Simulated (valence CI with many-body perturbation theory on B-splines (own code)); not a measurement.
Ts XXXVII in brief

Level of theory: valence CI with perturbative core correlation (CI+MBPT): three valence electrons over a frozen Dirac-Fock core [Xe] 4f14 5d10, a basis of 8 s, 8 p, 9 d, 9 f, 6 g, 3 h, 2 i functions for each j, with the one-electron correlation potential Σ1 (screened to all orders), the two-electron term Σ2, the three-electron term Σ3, Breit, model QED; selected single and double excitations, second order for the rest (own B-spline code, finite nucleus).

The last digits are not significant, and no measured levels were compared; by estimate large intervals hold to a few tenths of a per cent, small ones and those within an open d or f shell to about a per cent. The start configuration was taken from a lighter ion of the sequence.

Levels are named by their leading jj configuration (3d3/2^4 stands for four electrons in 3d with j = 3/2), which in mixed levels can hold well under half, so a name can repeat and another be missing.

Rates and lifetimes use the calculated energies. Strong lines usually hold to 10 to 20 %, long lifetimes can be off by a factor of two.

(1) What is the ground level?

(2) Where does the other parity begin?

(3) What is the ionisation energy?

(4) Name the longest-lived excited levels whose lifetime is computed, and their main decay.

(5) How well does LS coupling describe the low levels?

Answers

(1) (5f5/2^3) J=9/2, composition 58 % 5f3 4I° + 34 % 5f3 2H° + 6 % 5f3 2G°, g = 0.818.

(2) At (5f5/2^2 6s) J=7/2, 229670 cm⁻¹.

(3) 1129.3 eV.

(4) (5f5/2^3) J=5/2 at 49900 cm⁻¹ lives 214 ms, mostly by M1 to (5f5/2^3) J=3/2; (5f5/2^2 5f7/2) J=15/2 at 132900 cm⁻¹ lives 39.3 ms, mostly by M1 to (5f5/2^2 5f7/2) J=13/2; (5f5/2^2 5f7/2) J=13/2 at 117930 cm⁻¹ lives 3.26 ms, mostly by M1 to (5f5/2^2 5f7/2) J=11/2. The lifetime of (5f5/2^3) J=3/2 is too uncertain to give, and may be longer.

(5) Among the lowest 20 levels the leading LS term, summed over configurations, holds 50 % on average. For single configurations the figures are 50 % in LS and 96 % in jj coupling. Terms mix most in the J = 9/2 level at 105830 cm⁻¹, where the leading one holds 35 %.

The calculation behind this took 2.7 min on one thread of Arm Neoverse V1. The host was shared, so the time is rough.
